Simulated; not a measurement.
Values are calculated unless marked as measured or tabulated.
Q: These are the eigenvalues of the occupied orbitals of an atom or ion with whole-number occupations (hartree). Code: a radial shooting solver on a logarithmic mesh with Libxc functionals. Model: Dirac Kohn-Sham, PBE, spin-unpolarised, spherical densities, point nucleus.

1s1/2: -3520.614
2s1/2: -638.8850
2p1/2: -614.3223
2p3/2: -518.7446
3s1/2: -157.0170
3p1/2: -145.9217
3p3/2: -124.3743
3d3/2: -106.3716
3d5/2: -101.8424
4s1/2: -38.15442
4p1/2: -33.29077
4p3/2: -27.90945
4d3/2: -20.04399
4d5/2: -19.04082
4f5/2: -8.79233
4f7/2: -8.55359
5s1/2: -8.35950
5p1/2: -6.62294
5p3/2: -5.52489
5d3/2: -3.05215
5d5/2: -2.90562
6s1/2: -2.11016
6p1/2: -1.65887

Which element is it, and in what charge state? The configuration may be excited. Open shells, if any, fill j = l - 1/2 first.

A: Z = 85, astatine, charge +4: At4+ in [Hg] 6p1. The list shows which subshells hold electrons but not how many an open one holds; the 1s level, -3520.6 hartree, gives Z - s = 83.9 by -(Z - s)^2/2, which with screening and relativity narrows Z to a few neighbours, and the depths of the outer levels then fix element, charge and occupations together.

Cost: the run behind this needed 0.25 s on one thread (processor not recorded).
